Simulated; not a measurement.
Total energies of `C#C[SiH2]P`.

```xyz
9

C    -1.128   -2.264    0.247
C    -0.433   -1.285    0.357
Si    0.592    0.217    0.481
P     0.411    1.338   -1.465
H    -1.739   -3.133    0.153
H     2.013   -0.175    0.663
H     0.148    0.998    1.663
H    -0.898    1.803   -1.166
H     1.035    2.501   -0.934
```

Charge 0, multiplicity 1. The structure was optimised at the PBE0-D4/def2-TZVP level. It is one conformer, not always the lowest. Basis def2-TZVPP, the Gaussian-basis code of the program.

RPA on PBE orbitals: Hartree–Fock energy of these orbitals -708.26757 Eh, correlation -1.01333 Eh (frozen core).

```
             functional  energy without D4 (Eh)  D4 term (kJ/mol)
            LDA (SPW92)              -706.87386                 –
                    PBE              -709.63231             -19.7
                 revPBE              -709.90584             -55.6
                   BLYP              -710.01338             -42.7
                 r2SCAN              -709.94847              -4.8
                 B97M-V              -709.89509                 –
                   PBE0              -709.69804             -16.7
                  B3LYP              -710.09925             -31.9
                r2SCANh              -709.94059              -5.1
                r2SCAN0              -709.92970              -5.7
HSE06 (plane-wave form)              -709.67964             -15.7
                  BHLYP              -710.00086             -25.8
              CAM-B3LYP              -710.01705             -17.2
                LC-ωPBE              -709.79075                 –
                ωB97X-V              -709.92700                 –
                ωB97M-V              -709.96894                 –
                 B2PLYP              -709.73749                 –
               PBE-QIDH              -709.51345                 –
```

B3LYP takes the VWN-RPA correlation (the form of Gaussian; ORCA's B3LYP/G). HSE06 is the plane-wave form, built on full-range PBE exchange. The double hybrids freeze the cores in their second-order part.

LC-ωPBE has ω = 0.4 bohr⁻¹.

Wall-clock times of runs on this molecule (9 atoms): LC-wPBE/def2-TZVPP single point, 3.5 s; PBE0-D4/def2-TZVPP single point, 4.2 s; wB97X-V/def2-TZVPP single point, 10 s; wB97M-V/def2-TZVPP single point, 15 s; PBE0-D4/def2-TZVP relaxation, 33 s; PBE0-D4/def2-TZVP vibrational analysis, 2.7 min. They ran on 2 threads of Arm Neoverse V1. The hosts were shared, and the program was a development build.
